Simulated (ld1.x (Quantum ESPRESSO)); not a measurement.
Ac: PAW pseudisation with PBE, scalar-relativistic reference atom.

Input for ld1.x (Quantum ESPRESSO) 7.5:

```
&input
   title='Ac', zed=89., rel=1, dft='PBE', iswitch=3,
   config='[Rn] 5f0 6d1 7s1.75 7p0.25',
   nld=4, rlderiv=4.45, eminld=-5.0, emaxld=5.0, deld=0.02
 /
 &inputp
   pseudotype=3, lpaw=.true., tm=.true., lloc=-1, rcloc=2.15,
   nlcc=.true.,
   which_augfun='PSQ', rmatch_augfun=1.55,
   file_pseudopw='Ac.UPF', file_wfcaegen='ae.wfc', file_wfcncgen='nc.wfc', file_beta='beta', file_chi='chi', file_wfcusgen='us.wfc'
 /
8
6S  1  0   2.00   0.00  2.55  3.10  0.0
7S  2  0   1.75   0.00  2.55  3.10  0.0
6P  2  1   6.00   0.00  2.55  3.15  0.0
7P  3  1   0.25   0.00  2.55  3.15  0.0
6D  3  2   1.00   0.00  3.65  4.10  0.0
6D  3  2   0.00   1.05  3.65  4.10  0.0
5F  4  3   0.00   0.00  1.45  2.00  0.0
5F  4  3   0.00   0.85  1.45  2.00  0.0
 &test
   configts(1)='5f0 6s2 6p6 6d1 7s1.75 7p0.25'
 /
```

Command:

```bash
ld1.x < Ac.in > Ac.out
```

Resulting log (shortened: banner, matrices, multipoles, cross overlaps and the repeated all-electron block are left out):

```
[... start of the log left out ...]

     ------------------------ End of All-electron run ------------------------

     --------------------- Generating PAW atomic setup --------------------

      Generating local potential from pseudized AE potential:
      Matching radius rcloc =   2.1500

      Local pseudo, rcloc= 2.141 Estimated cut-off energy=     5.46 Ry

      Computing core charge for nlcc:

       r > 1.30 : true rho core
       r < 1.30 : rho core = a sin(br)/r    a=  13.29  b=   2.08

      Integrated core pseudo-charge :  10.60
      Wfc-us  6S rcutus= 3.115  Estimated cut-off energy=     6.05 Ry
      Wfc-us  7S rcutus= 3.115  Estimated cut-off energy=    12.28 Ry
      Wfc-us  6P rcutus= 3.115  Estimated cut-off energy=     8.88 Ry
      Wfc-us  7P rcutus= 3.115  Estimated cut-off energy=    16.38 Ry
      Wfc-us  6D rcutus= 4.102  Estimated cut-off energy=     6.88 Ry
      Wfc-us  6D rcutus= 4.102  Estimated cut-off energy=     6.10 Ry
      Wfc-us  5F rcutus= 1.986  Estimated cut-off energy=    39.56 Ry
      Wfc-us  5F rcutus= 1.986  Estimated cut-off energy=    46.06 Ry

     Required augmentation: PSQ   radius:    1.550000

     Q pseudized with Bessel functions
     Expected ecutrho=     234.9914 due to l1=  3   l2=  3

 %%%%%%%%%%%%%%%%%%%%%%%%%%%%%%%%%%%%%%%%%%%%%%%%%%%%%%%%%%%%%%%%%%%%%%%%%%%%%%
     Error in routine new_paw_hamiltonian (1):
     negative rho
 %%%%%%%%%%%%%%%%%%%%%%%%%%%%%%%%%%%%%%%%%%%%%%%%%%%%%%%%%%%%%%%%%%%%%%%%%%%%%%

     stopping ...
```

The run stopped because the spherical valence density built from the smooth waves and the augmentation charge turned negative at some radius.

The run took about 0.25 s on one core of a shared server CPU.
